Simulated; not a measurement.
The numbers below are computed, except where a source is named.
Isoelectronic series with 29 electrons, each ion in its NIST ground configuration. Level of theory: scalar-relativistic Kohn-Sham, BLYP, spin-polarised, spherical densities, point nucleus; open shells are filled with parallel spins first (spin-orbit coupling, left out, can overturn this in heavy ions) (a radial shooting solver on a logarithmic mesh with Libxc functionals). Total energies (hartree) and mean radii <r> (bohr) (* marks an orbital that is empty in some or all of the ions):

[
 {"ion": "Cu", "configuration": "[Ar] 3d10 4s1", "E (hartree)": "-1655.21525", "4s down*": "2.963", "3d down": "1.040", "4s up": "2.894"},
 {"ion": "Se5+", "configuration": "[Ar] 3d10 4s1", "E (hartree)": "-2424.05458", "4s down*": "1.540", "3d down": "0.6184", "4s up": "1.535"},
 {"ion": "Ru15+", "configuration": "[Ar] 3d10 4s1", "E (hartree)": "-4450.26314", "4s down*": "0.8824", "3d down": "0.3746", "4s up": "0.8807"},
 {"ion": "In20+", "configuration": "[Ar] 3d10 4s1", "E (hartree)": "-5713.64863", "4s down*": "0.7324", "3d down": "0.3153", "4s up": "0.7312"},
 {"ion": "Xe25+", "configuration": "[Ar] 3d10 4s1", "E (hartree)": "-7149.68701", "4s down*": "0.6261", "3d down": "0.2725", "4s up": "0.6251"},
 {"ion": "Pr30+", "configuration": "[Ar] 3d10 4s1", "E (hartree)": "-8763.8810", "4s down*": "0.5462", "3d down": "0.2401", "4s up": "0.5453"},
 {"ion": "Gd35+", "configuration": "[Ar] 3d10 4s1", "E (hartree)": "-10562.7709", "4s down*": "0.4835", "3d down": "0.2145", "4s up": "0.4828"},
 {"ion": "Tm40+", "configuration": "[Ar] 3d10 4s1", "E (hartree)": "-12554.1126", "4s down*": "0.4330", "3d down": "0.1939", "4s up": "0.4323"},
 {"ion": "W45+", "configuration": "[Ar] 3d10 4s1", "E (hartree)": "-14747.1271", "4s down*": "0.3911", "3d down": "0.1768", "4s up": "0.3905"},
 {"ion": "Au50+", "configuration": "[Ar] 3d10 4s1", "E (hartree)": "-17152.8461", "4s down*": "0.3557", "3d down": "0.1624", "4s up": "0.3552"},
 {"ion": "Po55+", "configuration": "[Ar] 3d10 4s1", "E (hartree)": "-19784.5953", "4s down*": "0.3253", "3d down": "0.1501", "4s up": "0.3249"},
 {"ion": "Ac60+", "configuration": "[Ar] 3d10 4s1", "E (hartree)": "-22658.6858", "4s down*": "0.2988", "3d down": "0.1395", "4s up": "0.2985"},
 {"ion": "Pu65+", "configuration": "[Ar] 3d10 4s1", "E (hartree)": "-25795.4347", "4s down*": "0.2754", "3d down": "0.1303", "4s up": "0.2751"},
 {"ion": "Es70+", "configuration": "[Ar] 3d10 4s1", "E (hartree)": "-29220.7285", "4s down*": "0.2545", "3d down": "0.1221", "4s up": "0.2542"},
 {"ion": "Rf75+", "configuration": "[Ar] 3d10 4s1", "E (hartree)": "-32968.5373", "4s down*": "0.2355", "3d down": "0.1148", "4s up": "0.2353"},
 {"ion": "Mt80+", "configuration": "[Ar] 3d10 4s1", "E (hartree)": "-37085.2046", "4s down*": "0.2181", "3d down": "0.1083", "4s up": "0.2179"}
]

Timing: 16 timed runs behind this took 0.23 to 0.31 s of wall time each (median 0.26 s), on one thread (processor not recorded).
